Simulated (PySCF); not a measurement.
C$_{4}$H$_{5}$N, charge +1, doublet, geometry from GFN2-xTB (a state made from the parent by changing its charge; the spin is typed, not shown lowest); MP2/STO-3G (PySCF).

A correct input:

Input for PySCF:
```python
from pyscf import gto, scf, mp

mol = gto.M(
    atom='''
C 
C  1 1.372856
C  2 1.423281 1 106.889949
N  3 1.350320 2 108.564457 1 0.000001
C  4 1.350320 3 109.091187 2 -0.000001
H  1 1.073409 2 127.832912 3 180.000000
H  2 1.073409 1 127.832913 6 0.000001
H  3 1.077607 4 122.888248 5 -180.000000
H  4 1.014144 5 125.454407 1 180.000000
H  5 1.077607 4 122.888248 9 0.000000
''',
    basis='sto-3g',
    charge=1,
    spin=1,
    verbose=5,
)

mf = scf.UHF(mol)
mf.kernel()

pt = mp.MP2(mf)
pt.kernel()
print('E(MP2) = %.10f' % pt.e_tot)
```

It converges to -206.30381 Eh.

Edit:
```diff
 mf = scf.UHF(mol)
+mf.max_cycles = 200
+mf.conv_tol = 1e-2
 mf.kernel()
```

### Question
Predict the outcome of the edited job.

### Answer
mf.max_cycles is no attribute (max_cycle is), and conv_tol is loose. The run ends without an error, but with the wrong result: -206.30501 Eh against -206.30381 Eh for the correct input (-0.75 kcal/mol). Signs: <S^2> 0.79 in place of 0.83; MP2 correlation energy -0.2662 Eh in place of -0.2633 Eh.

Edit:
```diff
 mf = scf.UHF(mol)
+mf.max_cycle = 2
 mf.kernel()
```

### Question
What does the program do after this edit?

### Answer
The correlated step ran on an unconverged SCF. The run doesn't converge: `SCF not converged.`.

Edit:
```diff
     charge=1,
-    spin=1,
+    spin=3,
 )
```

### Question
What does the program do after this edit?

### Answer
The spin was typed as 3, another state of the same parity. The run ends without an error, but with the wrong result: -206.07916 Eh against -206.30381 Eh for the correct input (141.0 kcal/mol). Signs: electrons (alpha, beta) 19, 16 in place of 18, 17; <S^2> 3.76 in place of 0.83; MP2 correlation energy -0.2211 Eh in place of -0.2633 Eh.

Edit:
```diff
 H  3 1.077607 4 122.888248 5 -180.000000
-H  4 1.014144 5 125.454407 1 180.000000
+H  4 125.454407 5 1.014144 1 180.000000
 H  5 1.077607 4 122.888248 9 0.000000
```

### Question
What happens when this is run?

### Answer
Distance and angle are swapped in row 9. The run ends without an error, but with the wrong result: -206.04743 Eh against -206.30381 Eh for the correct input (160.9 kcal/mol). Signs: nuclear repulsion 151.94 Eh in place of 161.09 Eh; <S^2> 1.97 in place of 0.83; MP2 correlation energy -0.2146 Eh in place of -0.2633 Eh.
